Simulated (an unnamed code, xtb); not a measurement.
One start relaxed at several levels (xtb for GFN2-xTB, else the unnamed code in def2-TZVP; the unnamed code runs restricted): H8OSi3 (intended: SMILES O[SiH2][SiH2][SiH3]), all coordinates scaled by 0.85.

```xyz
12

O     -0.2314     2.1078    -1.3984
Si    -0.3178     1.3117    -0.1792
Si     0.3589    -0.4304    -0.5084
Si     0.2365    -1.4529     1.0852
H     -0.7608     1.7328    -1.9349
H     -1.5102     1.2310     0.1867
H      0.3585     1.8530     0.7216
H     -0.3152    -0.9760    -1.4083
H      1.5540    -0.3534    -0.8654
H      0.9071    -0.8996     1.9830
H      0.6799    -2.6027     0.8774
H     -0.9597    -1.5215     1.4406
```
Charge 0, spin multiplicity 1.

Bonds are judged by distance (1.2 times the sum of covalent radii, 1.32 for bridging hydrogen, 1.5 where pieces are held stiffly; atoms across a flat four-ring of two O, N, S or halogen bridges, and doubly bridged s-block atoms, are not joined).

| level | first stationary point | lowering from it (kcal/mol) | final structure | point group | O–Si bonds (Å) | Si–Si bonds (Å) | O–H bonds (Å) | lowest mode (cm⁻¹) | rough cost (core-s, shared machine) |
|---|---|---|---|---|---|---|---|---|---|
| GFN2-xTB | very flat minimum (lowest mode 13 cm⁻¹; its symmetry is not resolved) | 0.0 | same bonds | C1 | 1.630 | 2.308 to 2.314 | 0.952 | 13 | - |
| PBE | minimum | 0.0 | same bonds | C1 | 1.673 | 2.351 to 2.358 | 0.969 | 42 | 300 |
| PBE0 | minimum | 0.0 | same bonds | C1 | ___ | ___ | ___ | 43 | 500 |

**Question.** Estimate the withheld PBE0 entries.

**Answer.** 
- PBE0, O–Si bonds (Å): 1.654
- PBE0, Si–Si bonds (Å): 2.342 to 2.349
- PBE0, O–H bonds (Å): 0.958
